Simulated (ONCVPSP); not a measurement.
## Building the ONCV potential for Ru (Z = 44) (PBE, fully relativistic).

- Element: ruthenium
- Generator: ONCVPSP 4.0.1
- Type: optimised norm-conserving Vanderbilt (ONCV)
- Functional: PBE
- Relativity: fully relativistic
- Frozen core: [Ar] 3d10 4s2
- Valence charge: 14
- Reference configuration: 4p6 4d7 5s0.75 (charge +0.25)
- Partial waves: 5s: rc 2.05 bohr, ncon 4, nbas 7, qcut 4 1/bohr, 2 projectors, debl 2.3 Ha; 4p: rc 1.85 bohr, ncon 4, nbas 9, qcut 6.6 1/bohr, 2 projectors, debl 3.3 Ha; 4d: rc 1.50 bohr, ncon 3, nbas 7, qcut 6.7 1/bohr, 1 projector
- Local potential: polynomial inside 1.45 bohr (lpopt 5, dvloc0 2 Ha)
- Core correction: Teter function, fcfact 3.5, rcfact 1.75

Open shells are filled in proportion to 2j + 1.

All-electron outer shells of the reference configuration (PBE, scalar-relativistic, ld1.x):

```json
{"shell": "4s", "level (eV)": "-78.09", "outermost node (bohr)": "0.48", "outermost maximum (bohr)": "0.92"}
{"shell": "4p", "level (eV)": "-48.15", "outermost node (bohr)": "0.49", "outermost maximum (bohr)": "0.98"}
{"shell": "4d", "level (eV)": "-6.92", "outermost node (bohr)": "0.48", "outermost maximum (bohr)": "1.21"}
{"shell": "5s", "level (eV)": "-5.72", "outermost node (bohr)": "1.24", "outermost maximum (bohr)": "2.69"}
```

(1) Does this generation succeed?

Results:

(1) No. ONCVPSP 4.0.1 stopped with "optimize: ERROR ps0norm > uunorm, code will stop": the continuity conditions at rc already need more norm inside rc than the all-electron wave has, so norm conservation cannot be met. It happened in the s channel.

Run time: the ONCVPSP run behind this lasted 0.42 s of wall time on one thread (processor not recorded).
